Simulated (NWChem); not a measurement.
Molecule: CH6AlAsO; SMILES C[O][AlH][AsH2]

```xyz
10

Al    -0.7058    -0.6795    -0.0045
As     0.1383     1.6124    -0.0473
H      1.1469     1.3025     1.0663
H     -0.9381     2.0522     0.9571
H     -2.2470    -1.0719    -0.0876
O      0.4574    -1.9318     0.0076
C      0.3387    -3.3373    -0.0377
H      0.8681    -3.7269    -0.9168
H      0.7966    -3.7791     0.8566
H     -0.7074    -3.6740    -0.0899
```
Atoms are numbered in this order, from 1.

Program: NWChem. Structure relaxed at the B3LYP/6-31G* (spherical d) level. Total energies compare along this basis series because the functional is fixed.

```json
[
 {"level": "Hartree-Fock/cc-pVDZ", "basis functions": "103", "energy (Ha)": "-2592.3594", "highest occupied level (eV)": "-9.43", "orbital gap (eV)": "11.21", "dipole (D)": "1.57"},
 {"level": "Hartree-Fock/aug-cc-pVDZ", "basis functions": "163", "energy (Ha)": "-2592.3732", "highest occupied level (eV)": "-9.47", "orbital gap (eV)": "[?]", "dipole (D)": "[?]"},
 {"level": "Hartree-Fock/cc-pVTZ", "basis functions": "221", "energy (Ha)": "-2592.4867", "highest occupied level (eV)": "-9.45", "orbital gap (eV)": "11.11", "dipole (D)": "1.49"}
]
```

**Question.** Fill in the missing entries.

**Answer.** 
- Hartree-Fock/aug-cc-pVDZ, orbital gap (eV): 10.23
- Hartree-Fock/aug-cc-pVDZ, dipole (D): 1.43
